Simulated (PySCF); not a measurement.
C₁₀H₁₀Ni, neutral, multiplicity 3. Atoms are numbered in the order given.

```xyz
21

Ni     0.0000     0.0000     0.0000
C      0.7124     0.9805     1.8619
C      1.1527    -0.3745     1.8619
C      0.0000    -1.2120     1.8619
C     -1.1527    -0.3745     1.8619
C     -0.7124     0.9805     1.8619
H      1.3524     1.8614     1.8505
H      2.1882    -0.7110     1.8505
H      0.0000    -2.3008     1.8505
H     -2.1882    -0.7110     1.8505
H     -1.3524     1.8614     1.8505
C      0.7124    -0.9805    -1.8619
C      1.1527     0.3745    -1.8619
C      0.0000     1.2120    -1.8619
C     -1.1527     0.3745    -1.8619
C     -0.7124    -0.9805    -1.8619
H      1.3524    -1.8614    -1.8505
H      2.1882     0.7110    -1.8505
H      0.0000     2.3008    -1.8505
H     -2.1882     0.7110    -1.8505
H     -1.3524    -1.8614    -1.8505
```
Charge 0, spin multiplicity 3.

Geometry optimised at B3LYP-D3(BJ)/def2-SVP. The multiplicity is an assumed one; no other spin state was optimised. The isomer is the one that the SMILES or the coordinates give; other isomers of the formula were not compared.

Computed with ωB97X/def2-SVP (PySCF).

ESP charges are fitted to the potential on shells at 1.4 to 2.0 van der Waals radii. Atomic charges (e):

```json
[
 {"atom": "Ni1", "meta-Löwdin": "1.07", "ESP fit": "___", "Mulliken": "0.34", "Mulliken spin": "1.31"},
 {"atom": "C2", "meta-Löwdin": "-0.22", "ESP fit": "___", "Mulliken": "-0.06", "Mulliken spin": "0.07"},
 {"atom": "C3", "meta-Löwdin": "-0.22", "ESP fit": "___", "Mulliken": "-0.06", "Mulliken spin": "0.07"},
 {"atom": "C4", "meta-Löwdin": "-0.22", "ESP fit": "___", "Mulliken": "-0.06", "Mulliken spin": "0.07"},
 {"atom": "C5", "meta-Löwdin": "-0.22", "ESP fit": "___", "Mulliken": "-0.06", "Mulliken spin": "0.07"},
 {"atom": "C6", "meta-Löwdin": "-0.22", "ESP fit": "___", "Mulliken": "-0.06", "Mulliken spin": "0.07"},
 {"atom": "H7", "meta-Löwdin": "0.11", "ESP fit": "___", "Mulliken": "0.02", "Mulliken spin": "0.00"},
 {"atom": "H8", "meta-Löwdin": "0.11", "ESP fit": "___", "Mulliken": "0.02", "Mulliken spin": "0.00"},
 {"atom": "H9", "meta-Löwdin": "0.11", "ESP fit": "___", "Mulliken": "0.02", "Mulliken spin": "0.00"},
 {"atom": "H10", "meta-Löwdin": "0.11", "ESP fit": "___", "Mulliken": "0.02", "Mulliken spin": "0.00"},
 {"atom": "H11", "meta-Löwdin": "0.11", "ESP fit": "___", "Mulliken": "0.02", "Mulliken spin": "0.00"},
 {"atom": "C12", "meta-Löwdin": "-0.22", "ESP fit": "___", "Mulliken": "-0.06", "Mulliken spin": "0.07"},
 {"atom": "C13", "meta-Löwdin": "-0.22", "ESP fit": "___", "Mulliken": "-0.06", "Mulliken spin": "0.07"},
 {"atom": "C14", "meta-Löwdin": "-0.22", "ESP fit": "___", "Mulliken": "-0.06", "Mulliken spin": "0.07"},
 {"atom": "C15", "meta-Löwdin": "-0.22", "ESP fit": "___", "Mulliken": "-0.06", "Mulliken spin": "0.07"},
 {"atom": "C16", "meta-Löwdin": "-0.22", "ESP fit": "___", "Mulliken": "-0.06", "Mulliken spin": "0.07"},
 {"atom": "H17", "meta-Löwdin": "0.11", "ESP fit": "___", "Mulliken": "0.02", "Mulliken spin": "0.00"},
 {"atom": "H18", "meta-Löwdin": "0.11", "ESP fit": "___", "Mulliken": "0.02", "Mulliken spin": "0.00"},
 {"atom": "H19", "meta-Löwdin": "0.11", "ESP fit": "___", "Mulliken": "0.02", "Mulliken spin": "0.00"},
 {"atom": "H20", "meta-Löwdin": "0.11", "ESP fit": "___", "Mulliken": "0.02", "Mulliken spin": "0.00"},
 {"atom": "H21", "meta-Löwdin": "0.11", "ESP fit": "___", "Mulliken": "0.02", "Mulliken spin": "0.00"}
]
```

Task: Complete the blanks. (The exact figures need the calculation; the answer reports its results.)

Result: 
- Ni1, ESP fit: 0.10
- C2, ESP fit: -0.16
- C3, ESP fit: -0.15
- C4, ESP fit: -0.16
- C5, ESP fit: -0.15
- C6, ESP fit: -0.16
- H7, ESP fit: 0.15
- H8, ESP fit: 0.15
- H9, ESP fit: 0.15
- H10, ESP fit: 0.15
- H11, ESP fit: 0.15
- C12, ESP fit: -0.16
- C13, ESP fit: -0.15
- C14, ESP fit: -0.16
- C15, ESP fit: -0.15
- C16, ESP fit: -0.16
- H17, ESP fit: 0.15
- H18, ESP fit: 0.15
- H19, ESP fit: 0.15
- H20, ESP fit: 0.15
- H21, ESP fit: 0.15
